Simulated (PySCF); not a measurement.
## Unknown: peak-picked proton spectrum

Formula C7H6N2. The spectrum was simulated from the full spin Hamiltonian at 90 MHz with 1.2 Hz Lorentzian lines, from shifts rounded to 0.01 ppm and J to 0.1 Hz, couplings under 1 Hz left out.

Maxima in ppm (height), grouped by integral:
1H: 8.204 (46), 8.119 (52)
3H: 7.816 (42), 7.806 (41), 7.758 (88), 7.743 (100), 7.706 (62), 7.695 (59), 7.567 (97), 7.552 (86)
2H: 7.292 (25), 7.281 (25), 7.208 (37), 7.198 (36), 7.183 (20), 7.171 (17), 7.098 (27), 7.087 (25), 6.898 (51), 6.813 (73), 6.729 (29)

¹³C{¹H} NMR (computed): δ 148.2 (C), 141.0 (CH), 129.2 (CH), 127.1 (CH), 125.3 (CH), 117.1 (CH), 114.7 (CH).

PySCF 2.14.0 with density-fitted response routines calculation with shieldings: GIAO PBE0/pcSseg-1, geometry from PBE0-D3(BJ)/def2-SVP and J couplings at B3LYP/pcJ-1 (without the spin–dipole term); non-relativistic Hamiltonian, single conformer, no solvent model.

Scale: ¹H (σref 31.27) and ¹³C (σref 184.41) vs TMS (reference shieldings calculated alike).

Question: Analyse the multiplets.

Answer: ¹H NMR (90 MHz, computed): δ 8.16 (m, 1H), 7.75 (m, 1H), 7.75 (d, J = 1.4 Hz, 1H), 7.56 (d, J = 1.4 Hz, 1H), 7.19 (m, 1H), 6.82 (m, 1H). These are first-order names from the parameters used; overlap and second-order distortion can hide them in the list.

Question: What is the compound?

Answer: SMILES C1=CC2=NC=CN2C=C1.

Atoms are numbered as in `[cH:1]1[cH:2][cH:3][n:4]2[cH:5][cH:6][n:7][c:8]2[cH:9]1`. Hydrogens are named by the atom that carries them.

δ 8.16: H(C3), hydrogen on an aromatic CH next to a ring nitrogen, coupled to H(C2) (7.8 Hz), H(C9) and H(C1) (1.1 Hz). δ 7.75: H(C9), hydrogen on an aromatic CH, coupled to H(C1) (10.1 Hz), H(C3) (1.1 Hz). δ 7.75: H(C6), hydrogen on an aromatic CH next to a ring nitrogen, coupled to H(C5) (1.4 Hz). δ 7.56: H(C5), hydrogen on an aromatic CH next to a ring nitrogen, coupled to H(C6) (1.4 Hz). δ 7.19: H(C1), hydrogen on an aromatic CH, coupled to H(C9) (10.1 Hz), H(C2) (7.6 Hz), H(C3) (1.0 Hz). δ 6.82: H(C2), hydrogen on an aromatic CH, coupled to H(C3) and H(C1) (7.7 Hz).

This is the structure that produced the data.

Multiplet labels drop couplings under 1 Hz and merge nearly equal ones. Unscaled 3J(H,H) at this level run about 10 % above measured values. Shifts are as computed. Against solution values, carbons near 30 ppm lie about +2 ppm off and those near 130 ppm about +5 ppm. Of 1211 compounds with measured shifts, 218 miss one by over three times the rms of a fit or turn the order of signals round; such compounds aren't used in these exercises.

Wall time of the runs with 15 atoms in the input: PBE0/pcSseg-1 NMR shielding, 23 s; B3LYP/pcJ-1 indirect spin-spin coupling, 49 s. They ran on one thread (processor not recorded). Each time covers all that its run computed.
